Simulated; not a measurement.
CH$_{5}$AlF$_{2}$O, singlet: at a first-order saddle point.

The input file, in.yaml:

```yaml
crystal:
  periodic: [false, false, false]
  atoms:
    - {symbol: Al, position_ang: [-1.435806, 0.202713, -0.201901]}
    - {symbol: H, position_ang: [-1.409535, -1.302494, 0.690448]}
    - {symbol: F, position_ang: [-1.394943, -0.059492, -1.825337]}
    - {symbol: F, position_ang: [-2.513950, 1.269591, 0.420679]}
    - {symbol: H, position_ang: [-0.455546, -0.886761, 0.796258]}
    - {symbol: O, position_ang: [0.192710, 0.157157, 0.554948]}
    - {symbol: C, position_ang: [1.497700, 0.149212, -0.004283]}
    - {symbol: H, position_ang: [1.766163, 1.166445, -0.293443]}
    - {symbol: H, position_ang: [2.204799, -0.201057, 0.748645]}
    - {symbol: H, position_ang: [1.548408, -0.495217, -0.886014]}
basis:
  gaussian: {orbitals: def2-SVP}
correlation: {method: ccsd_t}
```

Command:

```bash
dft run in.yaml --threads 4 --pin off --events-out ev --progress --plain --max-ram 9574MiB
```

What the program printed:

```
Functional definition: HF
  name "HF"
  cite "Fock, Z. Phys. 61, 126 (1930) doi:10.1007/BF01340294"
  parent pbe
  exchange = exact_x
  correlation = 0
945 factors; integrals over basis functions are off by at most 1.4e-3 eV
mean field evaluation 1: about -15131.9312 eV, gradient 4.4e1 eV
mean field evaluation 2: about -15131.9997 eV, gradient 4.5e1 eV
mean field evaluation 4: about -15135.8062 eV, gradient 2.7e0 eV
mean field evaluation 8: about -15135.8392 eV, gradient 2.7e-1 eV
mean field evaluation 16: about -15131.9300 eV, gradient 4.4e1 eV
mean field -15135.83931921 eV, -556.2318355406 hartree, gradient 2.1e-6 eV, S^2 0.000000; 0 other end points of the search recorded, 0 dependent functions left out
9 core orbitals not correlated: weight in the atoms' cores, before any rotation towards them, 1.000 or more for the frozen orbitals, at most 0.000 for the correlated occupied ones
reference -15135.83931921 eV, -556.2318355406 hartree; 16, 16 occupied and 74, 74 virtual orbitals, 945 factors
second order -21.64450457 eV of doubles, -0.00000000 eV of singles
cycle   1  -21.84230708 eV  change   -2.0e-1 eV  update   1.1e-1
cycle   2  -22.32721527 eV  change   -4.8e-1 eV  update   2.9e-2
cycle   3  -22.46318856 eV  change   -1.4e-1 eV  update   1.5e-2
cycle   4  -22.45623907 eV  change    6.9e-3 eV  update   3.0e-3
cycle   5  -22.45422184 eV  change    2.0e-3 eV  update   1.2e-3
cycle   6  -22.45465276 eV  change   -4.3e-4 eV  update   3.4e-4
cycle   7  -22.45452921 eV  change    1.2e-4 eV  update   1.2e-4
cycle   8  -22.45444722 eV  change    8.2e-5 eV  update   3.5e-5
cycle   9  -22.45444883 eV  change   -1.6e-6 eV  update   1.3e-5
perturbative correction -0.42727317 eV, -0.0157019992 hartree
Total energy: -15158.72104120 eV, -557.0727233141 hartree
```

Hardware: 4 CPU threads of an Arm Neoverse N1, shared host. Wall time about 7 s.
